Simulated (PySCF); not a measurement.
CH$_{2}$F, doublet, geometry from GFN2-xTB; HF/def2-SVP (PySCF).

A correct input:

Here is a job for PySCF.
```python
from pyscf import gto, scf

mol = gto.M(
    atom='''
C    -0.64566325    0.05423353    0.06571365
F     0.67813264   -0.05693569   -0.03196981
H    -1.19444638   -0.85777853   -0.05263065
H    -1.03476786    1.04479852   -0.05392294
''',
    basis='def2-svp',
    spin=1,
    verbose=4,
)

mf = scf.UHF(mol)
mf.kernel()
```

It converges to -138.29575 Eh.

Edit:
```diff
     spin=1,
+    max_memory=4,
 )
```

Task: What does the program do after this edit?

Result: max_memory was typed in GB, but PySCF reads MB. The program accepts it and gives the same energy as the correct input, -138.29575 Eh, so here the slip does no harm.

Edit:
```diff
-H    -1.03476786    1.04479852   -0.05392294
+H    -1,03476786    1.04479852   -0.05392294
 ''',
```

Task: What does the program do after this edit?

Result: A coordinate of atom 4 has a decimal comma. The run ends without an error, but with the wrong result: -138.15468 Eh against -138.29575 Eh for the correct input (88.5 kcal/mol). Signs: nuclear repulsion 26.76 Eh in place of 32.34 Eh; <S^2> 1.76 in place of 0.76.

Edit:
```diff
 mf = scf.UHF(mol)
-mf.kernel()
+mf.kernel
+print('E =', mf.e_tot)
```

Task: Predict the outcome of the edited job.

Result: mf.kernel was named but not called. No SCF is run; the script ends without an error and prints an energy of 0.

Edit:
```diff
+H    -1.03476786    1.04479852   -0.05392294
```

Task: What happens when this is run?

Result: The line of atom 4 was pasted twice. The program stops before any SCF cycle: `RuntimeError: Electron number 18 and spin 1 are not consistent`.
